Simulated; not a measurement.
An input meant for cis-[IrF2(NH3)4]+ (IrN4F2H12⁺) (charge 1, singlet; atoms displaced at random, 0.15 Å in each coordinate).

```yaml
crystal:
  periodic: [false, false, false]
  atoms:
    - {symbol: F, position_ang: [0.020612, -0.001173, 2.303553]}
    - {symbol: F, position_ang: [2.068637, -0.145359, 0.156184]}
    - {symbol: Ir, position_ang: [0.309130, -0.316057, 0.285969]}
    - {symbol: N, position_ang: [0.338108, -0.109756, -1.835993]}
    - {symbol: N, position_ang: [-2.248787, 0.052641, 0.452909]}
    - {symbol: N, position_ang: [0.342660, 2.141091, 0.314729]}
    - {symbol: N, position_ang: [0.496755, -1.985925, 0.356762]}
    - {symbol: H, position_ang: [1.280554, -0.081088, -1.798039]}
    - {symbol: H, position_ang: [0.245203, 0.843091, -2.266084]}
    - {symbol: H, position_ang: [0.000189, -0.984705, -2.515176]}
    - {symbol: H, position_ang: [-1.952206, 0.176603, 1.401490]}
    - {symbol: H, position_ang: [-2.409862, -0.960522, 0.176962]}
    - {symbol: H, position_ang: [-2.621377, 0.364294, 0.024249]}
    - {symbol: H, position_ang: [1.349533, 2.155952, 0.463599]}
    - {symbol: H, position_ang: [-0.076947, 2.067810, 1.321500]}
    - {symbol: H, position_ang: [-0.326694, 2.842169, 0.023277]}
    - {symbol: H, position_ang: [0.004529, -2.639992, -0.083094]}
    - {symbol: H, position_ang: [0.337968, -2.270929, 1.209166]}
    - {symbol: H, position_ang: [1.369968, -2.291395, 0.202794]}
basis:
  gaussian: {orbitals: def2-TZVP}
total_charge: 1
magnetization: {spin_polarized: true, initial_magnetization: 1}
hamiltonian: {xc: {name: PBE0}, dispersion: d4}
scf: {omitted_lower_state_checks: [starts]}
output: {forces: true}
```

```sh
$ dft run in.yaml --threads 4 --pin off --events-out ev --progress --plain --max-ram 4787MiB
```

Output, abridged:

```
Error: a molecule whose nuclei and cores have a total charge of 75 cannot have a net charge of 1 together with 1 unpaired electrons
```

What is wrong with this run?

The number of unpaired electrons doesn't fit the electron count. The program refused the input.

Timing: the calculation behind this (19 atoms in its input) lasted 0.05 s of wall time on 4 threads of Arm Neoverse V2. The host was shared, so the time is rough. The program was a development build.
